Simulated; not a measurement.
Species: S3+. Configuration: [He] 2s2 2p5.5 3s2 3p1.5 (fractional occupations, a model configuration). Calculated with a radial shooting solver on a logarithmic mesh with Libxc functionals: non-relativistic Kohn-Sham, r2SCAN, spin-polarised, spherical densities, point nucleus; open shells are filled with parallel spins first; meta-GGA in the generalised Kohn-Sham scheme.

Local quantities along the radius. ELF = 1/(1 + alpha^2) is the electron localisation function; alpha = (tau - tau_W)/tau_unif compares the Pauli kinetic energy density with that of the uniform gas (summed over spins); -r V(r) is the screened charge that the Kohn-Sham potential of spin up presents (atomic units); s = |grad rho|/(2 (3 pi^2)^(1/3) rho^(4/3)) is the reduced gradient; 4 pi r^2 rho is in e/bohr.

| r (bohr) | ELF | alpha | -r V(r) | s | 4 pi r^2 rho |
|---|---|---|---|---|---|
| 0.005056 | 1.000 | 0.009959 | 15.82 | 0.3925 | 0.7335 |
| 0.006479 | 1.000 | 0.01059 | 15.76 | 0.3984 | 1.151 |
| 0.008237 | 1.000 | 0.01142 | 15.69 | 0.4058 | 1.758 |
| 0.01047 | 1.000 | 0.01259 | 15.59 | 0.4154 | 2.646 |
| 0.01331 | 1.000 | 0.01424 | 15.47 | 0.4279 | 3.905 |
| 0.01706 | 1.000 | 0.01678 | 15.31 | 0.4447 | 5.690 |
| 0.02169 | 1.000 | 0.02055 | 15.12 | 0.4663 | 7.935 |
| 0.02757 | 0.999 | 0.02664 | 14.88 | 0.4950 | 10.64 |
| 0.03505 | 0.999 | 0.03709 | 14.57 | 0.5333 | 13.56 |
| 0.04455 | 0.997 | 0.05652 | 14.21 | 0.5847 | 16.25 |
| 0.05709 | 0.990 | 0.09815 | 13.77 | 0.6562 | 18.06 |
| 0.07258 | 0.965 | 0.1909 | 13.27 | 0.7456 | 18.20 |
| 0.09226 | 0.850 | 0.4202 | 12.68 | 0.8438 | 16.58 |
| 0.1173 | 0.517 | 0.9668 | 11.81 | 0.8904 | 13.94 |
| 0.1503 | 0.237 | 1.795 | 11.03 | 0.7349 | 11.87 |
| 0.1911 | 0.254 | 1.713 | 10.23 | 0.4253 | 12.07 |
| 0.2429 | 0.524 | 0.9528 | 9.438 | 0.2930 | 14.41 |
| 0.3088 | 0.777 | 0.5358 | 8.524 | 0.3656 | 16.71 |
| 0.3925 | 0.859 | 0.4052 | 7.606 | 0.5288 | 16.23 |
| 0.503 | 0.828 | 0.4561 | 6.757 | 0.7815 | 12.08 |
| 0.6395 | 0.531 | 0.9395 | 5.748 | 1.111 | 6.860 |
| 0.8129 | 0.111 | 2.827 | 5.147 | 1.126 | 3.509 |
| 1.033 | 0.191 | 2.058 | 4.765 | 0.4967 | 2.776 |
| 1.324 | 0.778 | 0.5343 | 4.505 | 0.5325 | 2.904 |
| 1.684 | 0.894 | 0.3449 | 4.231 | 0.9489 | 2.265 |
| 2.14 | 0.814 | 0.4773 | 3.962 | 1.710 | 1.108 |
| 2.721 | 0.475 | 1.051 | 3.284 | 3.397 | 0.3120 |
| 3.459 | 0.070 | 3.651 | 3.034 | 7.982 | 0.04584 |
| 4.432 | 0.002 | 21.99 | 3.090 | 24.44 | 0.002822 |

On this mesh the ELF has minima near r = 0.17, 0.92 bohr, which separate the shells, and maxima near 0.45 (0.86), 1.7 (0.89).

Time and hardware: the run behind this took 0.11 s (wall time) on one thread (processor not recorded).
